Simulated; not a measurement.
Values are calculated unless marked as measured or tabulated.
Ac4+, configuration [Hg] 6p5.

Code: a radial shooting solver on a logarithmic mesh with Libxc functionals. Model: Dirac Kohn-Sham, PBE, spin-unpolarised, spherical densities, finite nucleus; open shells fill j = l - 1/2 first; Fermi nuclear charge, rms radius 5.6697 fm.

Energy parts (Ry):
part                        energy
total                  -51541.0983
kinetic                 61998.1583
electron-nucleus      -131792.2626
Hartree                 19151.6289
exchange-correlation     -898.6230

Orbitals (lengths in bohr, moments of r in powers of bohr; <r^-3> diverges for s and p1/2):
orbital	occ.	eigenvalue (Ry)	<1/r>	<r^-3>	small-component weight
1s1/2	2	-7849.086	115.6	-	1.18e-01
2s1/2	2	-1449.703	29.03	-	2.76e-02
2p1/2	2	-1397.606	29.00	-	2.77e-02
2p3/2	4	-1158.773	21.93	31330	2.38e-02
3s1/2	2	-363.3772	10.60	-	9.42e-03
3p1/2	2	-339.4624	10.51	-	9.38e-03
3p3/2	4	-284.9297	8.649	7660	8.22e-03
3d3/2	4	-246.1712	8.552	1358	8.11e-03
3d5/2	6	-234.9185	8.163	1065	7.81e-03
4s1/2	2	-92.19670	4.534	-	3.37e-03
4p1/2	2	-81.48639	4.426	-	3.27e-03
4p3/2	4	-67.51715	3.785	1980	2.82e-03
4d3/2	4	-50.21073	3.600	326.3	2.61e-03
4d5/2	6	-47.62023	3.464	249.3	2.50e-03
4f5/2	6	-24.94410	3.181	59.83	2.16e-03
4f7/2	8	-24.29156	3.129	56.23	2.11e-03
5s1/2	2	-21.76071	1.981	-	1.04e-03
5p1/2	2	-17.72182	1.869	-	9.46e-04
5p3/2	4	-14.58528	1.635	442.6	7.97e-04
5d3/2	4	-8.67274	1.406	58.46	6.13e-04
5d5/2	6	-8.21670	1.356	44.08	5.81e-04
6s1/2	2	-5.41407	0.8417	-	2.54e-04
6p1/2	2	-4.24859	0.7521	-	2.07e-04
6p3/2	3	-3.69627	0.6674	77.48	1.71e-04

The highest occupied level is 6p3/2 at -50.290 eV. The density falls to 0.001 e/bohr^3 at r = 3.53 bohr. Summed over all electrons, <r^2> = 46.29 bohr^2, which gives a Langevin (diamagnetic) susceptibility term of -36.7 x 10^-6 cm^3/mol. For comparison, the ionisation energy in NIST's Atomic Spectra Database is 55 eV (theoretical). In exact Kohn-Sham theory the highest level is minus the ionisation energy, but local and semilocal functionals leave it too shallow, through self-interaction and a potential that decays too fast; potentials with the right tail come closer. The electron density at the nucleus is 4.846e+06 e/bohr^3.

Beside tabulated values, note that spin-unpolarised runs miss the spin-polarisation part of the exchange energy of open shells.

The calculation behind this took 0.22 s of wall time on one thread (processor not recorded).
